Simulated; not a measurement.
Species: the protactinium ion Pa3+. Configuration: [Rn] 5f2 (the NIST ground configuration). Method: Dirac Kohn-Sham, PBE, spin-unpolarised, spherical densities, finite nucleus; open shells fill j = l - 1/2 first; Fermi nuclear charge, rms radius 5.6995 fm; computed with a radial shooting solver on a logarithmic mesh with Libxc functionals.

X-ray form factor f0, the Fourier transform of the density (f0(0) = 88):

| sin(theta)/lambda (1/angstrom) | f0 (electrons) |
|---|---|
| 0.05 | 87.056 |
| 0.1 | 84.435 |
| 0.15 | 80.659 |
| 0.2 | 76.342 |
| 0.25 | 71.980 |
| 0.3 | 67.869 |
| 0.4 | 60.731 |
| 0.5 | 54.810 |
| 0.6 | 49.709 |
| 0.8 | 41.329 |
| 1 | 34.935 |
| 1.25 | 28.774 |
| 1.5 | 23.911 |
| 2 | 17.443 |

Time and hardware: the run behind this took 0.16 s of wall time on one thread (processor not recorded).
